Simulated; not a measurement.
The numbers below are computed, except where a source is named.
All-electron atom: Es23+ in [Xe] 4f14 5d8 (the NIST ground configuration).

Level of theory: scalar-relativistic Kohn-Sham, PBE, spin-polarised, spherical densities, finite nucleus; open shells are filled with parallel spins first (spin-orbit coupling, left out, can overturn this in heavy ions); Fermi nuclear charge, rms radius 5.85 fm (estimated from 0.836 A^(1/3) + 0.57 fm) (a radial shooting solver on a logarithmic mesh with Libxc functionals).

Energy parts (eV):
total: -914523.83
kinetic: 1112382.13
electron-nucleus: -2305748.25
Hartree: 292925.76
exchange-correlation: -14083.47

Orbitals (lengths in bohr, moments of r in powers of bohr):
orbital  occ.  eigenvalue (eV)      <r^2>       <r^4>
1s up       1        -139546.6  0.0002114   1.312e-07
1s down     1        -139546.6  0.0002114   1.312e-07
2s up       1        -27307.72   0.003125  0.00001729
2s down     1        -27307.09   0.003125  0.00001729
2p up       3        -22162.65   0.002917  0.00001707
2p down     3        -22162.10   0.002917  0.00001707
3s up       1        -7466.642    0.02004   0.0006068
3s down     1        -7466.363    0.02004   0.0006067
3p up       3        -6061.653    0.02217   0.0007685
3p down     3        -6061.352    0.02216   0.0007684
3d up       5        -4977.242    0.01858   0.0005996
3d down     5        -4976.758    0.01858   0.0005996
4s up       1        -2379.541    0.09060     0.01169
4s down     1        -2378.975    0.09061     0.01169
4p up       3        -1920.120     0.1077     0.01680
4p down     3        -1919.607     0.1077     0.01679
4d up       5        -1506.070     0.1160     0.02045
4d down     5        -1505.459     0.1160     0.02041
4f up       7        -1086.522     0.1090     0.02032
4f down     7        -1085.882     0.1088     0.02025
5s up       1        -941.5672     0.3533      0.1710
5s down     1        -939.0738     0.3527      0.1705
5p up       3        -786.4568     0.4359      0.2615
5p down     3        -783.6097     0.4355      0.2614
5d up       5        -633.6265     0.5304      0.3945
5d down     3        -630.7062     0.5308      0.3957

The highest occupied level is 5d down at -630.71 eV. The spin density at the nucleus is -68.79 e/bohr^3 (1s -2.27, 2s -21.74, 3s 3.61, 4s 19.13, 5s -67.53).

Run time: the calculation behind this took 0.29 s of wall time on one thread (processor not recorded).
